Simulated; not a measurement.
Problem. All-electron atom: Ac XXVII in [Kr] 4d10 4f14 5s2 5p1. Method: Dirac Kohn-Sham, exchange-only PBE, spin-unpolarised, spherical densities, finite nucleus; open shells fill j = l - 1/2 first; Fermi nuclear charge, rms radius 5.6697 fm; computed with a radial shooting solver on a logarithmic mesh with Libxc functionals. Some entries of the table are withheld. Estimate them.

orbital,occ.,eigenvalue (eV),r(max) (bohr)
1s1/2,2,-107450.9,0.008617
2s1/2,2,-20371.16,0.05104
2p1/2,2,-19665.32,(1)
2p3/2,4,-16413.30,(2)
3s1/2,2,-5571.645,0.1437
3p1/2,2,-5247.813,0.1332
3p3/2,4,-4503.374,0.1503
3d3/2,4,(3),0.1158
3d5/2,6,(4),0.1204
4s1/2,2,-1862.311,0.3199
4p1/2,2,-1716.811,0.3159
4p3/2,4,-1522.902,0.3489
4d3/2,4,-1287.556,0.3367
4d5/2,6,-1251.051,0.3463
4f5/2,6,-942.3644,(5)
4f7/2,8,-932.8590,(6)
5s1/2,2,-846.8051,0.6463
5p1/2,1,-786.5454,0.6604
5p3/2,0,-729.1200,0.7165

Solution. 
(1) 2p1/2 r(max) (bohr): 0.03671
(2) 2p3/2 r(max) (bohr): 0.04525
(3) 3d3/2 eigenvalue (eV): -3979.304
(4) 3d5/2 eigenvalue (eV): -3825.324
(5) 4f5/2 r(max) (bohr): 0.2953
(6) 4f7/2 r(max) (bohr): 0.2994

Cost: the run behind this took 0.12 s (wall time) on one thread (processor not recorded).
